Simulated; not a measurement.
Q: Excited configurations of Ra2+: one electron is placed in a higher orbital outside [Hg] 6p5. The ground configuration is [Rn]. Method: scalar-relativistic Kohn-Sham, PBE, spin-polarised, spherical densities, finite nucleus; open shells are filled with parallel spins first (spin-orbit coupling, left out, can overturn this in heavy ions); Fermi nuclear charge, rms radius 5.7211 fm; computed with a radial shooting solver on a logarithmic mesh with Libxc functionals. Excitation = E - E(ground); binding = E(ion) - E, where the ion is the core of charge +3; n* = 3/sqrt(2 binding) in atomic units, and the quantum defect is n - n*.

| outer orbital | excitation (eV) | binding (eV) | n* | quantum defect | eigenvalue (eV) | <r> (bohr) |
|---|---|---|---|---|---|---|
| 5f | 19.845 | 13.748 | 2.984 | 2.016 | -9.066 | 2.299 |
| 6d | 16.758 | 16.835 | 2.697 | 3.303 | -13.361 | 3.044 |
| 6f | 26.146 | 7.447 | 4.055 | 1.945 | -6.083 | 6.490 |
| 7s | 16.344 | 17.249 | 2.664 | 4.336 | -14.611 | 3.784 |
| 7p | 20.613 | 12.980 | 3.071 | 3.929 | -10.993 | 4.699 |
| 7d | 24.915 | 8.678 | 3.756 | 3.244 | -7.347 | 6.503 |

Estimate the row for 7f.

A: excitation (eV) 28.597; binding (eV) 4.996; n* 4.951; quantum defect 2.049; eigenvalue (eV) -4.181; <r> (bohr) 10.80. The Delta-SCF ionisation energy is 33.593 eV (NIST Atomic Spectra Database: 31 eV, theoretical). Self-interaction in the functional shifts the binding energies and quantum defects, so they are the method's values and not measured ones. Open shells are spherical and high-spin; term and fine-structure splittings are not resolved. Spin-orbit splitting is averaged out at the scalar-relativistic level.

Run times: 9 timed runs behind this took 0.35 to 0.44 s of wall time each (median 0.4 s), on one thread (processor not recorded).
